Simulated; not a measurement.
**A basis-limit estimate, worked out**

An elementary step of CH$_{10}$OSi$_{2}$, closed shell (CH₈Si₂ ([CH3][SiH2][SiH3]) + H₂O → Si₂H₆O ([OH][SiH2][SiH3]) + CH₄; Si–C, H–O broken or loosened, Si–O, C–H formed or tightened). “Start” and “end” are the PBE0-D4/def2-TZVP structures reached by relaxing down either side of its saddle point, with the molecules still in contact.

Basis: def2-TZVPP and def2-QZVPP; cores frozen in the correlated methods.

Energies in eV:

| quantity | end | start |
| --- | --- | --- |
| Hartree–Fock, triple zeta (X = 3) | -18953.47002 | -18952.44184 |
| Hartree–Fock, quadruple zeta (X = 4) | -18954.13244 | -18953.08923 |
| MP2 correlation, X = 3 | -19.01232 | -19.22646 |
| MP2 correlation, X = 4 | -20.40061 | -20.62336 |
| CCSD(T) correlation, X = 3 | -21.45059 | -21.67476 |

(1) Work out the step energy at the basis limit: extrapolate Hartree–Fock as E(X) = E∞ + A exp(−7.88 √X) and the MP2 correlation as E(X) = E∞ + B X^−2.97 (the exponents that Neese and Valeev fitted for def2-TZVPP and QZVPP), then add CCSD(T) − MP2 in triple zeta.

No T1 diagnostic of these runs exceeds 0.013.

Answers

(1) Each step is linear, so take the differences first (end − start): Hartree–Fock -1.02818 (X = 3) and -1.04321 (X = 4); MP2 correlation 0.21414 and 0.22275; CCSD(T) correlation 0.22417.
Two points give E∞ = E(4) + w [E(4) − E(3)], with w = 1/(exp(7.88 (2 − √3)) − 1) = 0.1377 for Hartree–Fock and w = 1/((4/3)^2.97 − 1) = 0.7407 for the correlation.
Hartree–Fock: -1.04321 + 0.1377 × (-0.01503) = -1.0453 eV.
MP2 correlation: 0.22275 + 0.7407 × 0.00861 = 0.2291 eV.
CCSD(T) − MP2: 0.22417 − 0.21414 = 0.0100 eV.
Sum: -1.0453 + 0.2291 + 0.0100 = -0.8062 eV, or -18.59 kcal/mol. Plain CCSD(T) in triple zeta gives -0.8040 eV, so the larger basis shifts the result by -0.0022 eV.

Labels in which every atom is bracketed show which atoms are joined, not bond orders.

For scale, one of the runs: CCSD(T)/def2-TZVPP, 286 basis functions, launched by `dft run in.yaml --threads 8 --pin off --events-out ev --progress --plain --max-ram 19148MiB`. The run took 99 s on 8 CPU threads of an Arm Neoverse V1 (shared host), with 8.3 GiB of host memory at its peak.
